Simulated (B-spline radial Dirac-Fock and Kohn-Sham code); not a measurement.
**Binding energies of Pu⁴⁴⁺**

System: the Pu⁴⁴⁺ ion, 1s2 2s2 2p6 3s2 3p6 3d10 4s2 4p6 4d10 4f4; nuclear rms radius 5.8948 fm (A = 244).

Level of theory: Dirac-Fock energy differences between relaxed states, corrected for Breit and QED terms; an atomic code on a B-spline grid. No correlation. Energies are counted from the vacuum level.

All terms are in eV, carry their sign (relaxation lowers the binding energy) and add up to the binding energy; ⟨r⟩ is the mean radius of the orbital in the initial state.

```
  subshell  −ε (Koopmans)  relaxation    Breit      QED  binding energy  ⟨r⟩ (bohr)
    K (1s)       124591.7      -79.07  -517.92  -276.77        123718.0       0.013
   L1 (2s)        25192.1      -37.07   -66.06   -46.47         25042.5       0.055
L2 (2p1/2)        24352.5      -42.90  -108.72    -4.16         24196.7       0.044
L3 (2p3/2)        20086.0      -36.58   -57.69    -6.21         19985.5       0.055
   M1 (3s)         7873.1      -13.09   -14.01   -11.07          7835.0       0.142
M2 (3p1/2)         7494.3      -14.42   -22.96    -1.35          7455.6       0.133
M3 (3p3/2)         6483.7      -11.92   -11.73    -1.74          6458.3       0.151
M4 (3d3/2)         5894.9      -14.77   -10.30     0.71          5870.6       0.130
M5 (3d5/2)         5693.7      -13.88    -7.04     0.21          5673.0       0.136
   N1 (4s)         3296.5       -2.49    -4.14    -3.32          3286.6       0.296
N2 (4p1/2)         3122.8       -2.67    -6.61    -0.38          3113.1       0.292
N3 (4p3/2)         2819.4       -2.06    -3.25    -0.52          2813.5       0.321
N4 (4d3/2)         2544.2       -2.35    -2.68     0.19          2539.3       0.312
N5 (4d5/2)         2485.3       -2.13    -1.75     0.05          2481.5       0.320
 N6,7 (4f)         2156.4       -2.65    -0.47     0.15          2153.4       0.297
```

For the deepest level, K (1s), the Breit terms make up -0.419 % of the binding energy, QED -0.224 % and orbital relaxation -0.064 %.

Spin-orbit splittings: 2p 4211.2 eV, 3p 997.3 eV, 3d 197.6 eV, 4p 299.5 eV, 4d 57.85 eV.

Going to the tabulated ground configuration of the next ion removes an electron from N6,7 (4f), computed at 2153.4 eV. NIST lists 2150 ± 110 eV as the ionisation energy of this species (theoretical), -3.39 eV from the computed value, within the stated uncertainty.
